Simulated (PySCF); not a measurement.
**Working out the ionisation energy of At**

At [Xe] 4f14 5d10 6s2 6p5 (2P) → At⁺ [Xe] 4f14 5d10 6s2 6p4 (3P). All numbers are calculated (PySCF 2.14, scalar relativity through the core potential, in cc-pVTZ-PP with ECP60MDF (5s4p3d1f, 39 functions)). Frozen: 5s2 5p6 5d10. Energies in hartree (1 hartree = 27.21139 eV):

```
            part   At (lower)  At⁺ (upper)
             UHF  -261.360064  -261.028009
CCSD correlation    -0.114266    -0.088138
             (T)    -0.003128    -0.002049
```

Problem. What does Hartree-Fock give?

Solution. (-261.028009) − (-261.360064) = 0.332055 hartree = 9.036 eV.

Problem. What do CCSD and CCSD(T) give?

Solution. The CCSD correlation energies differ by 0.026128 hartree = 0.711 eV and the triples by 0.001079 hartree = 0.029 eV, so CCSD gives 9.747 eV and CCSD(T) 9.776 eV.

Reference: 9.318 eV (measured; NIST Atomic Spectra Database, ionization energies), between the lowest levels; spin-orbit coupling is absent from the calculation.

What remains against the reference includes basis incompleteness, the frozen core and higher excitations.

Timing: of two of the runs behind this (PySCF), the shorter took 0.36 s of wall time and the longer 0.42 s, on one thread of Arm Neoverse V2. The hosts were shared with other jobs. Work shared with other runs, such as the integrals, isn't counted.
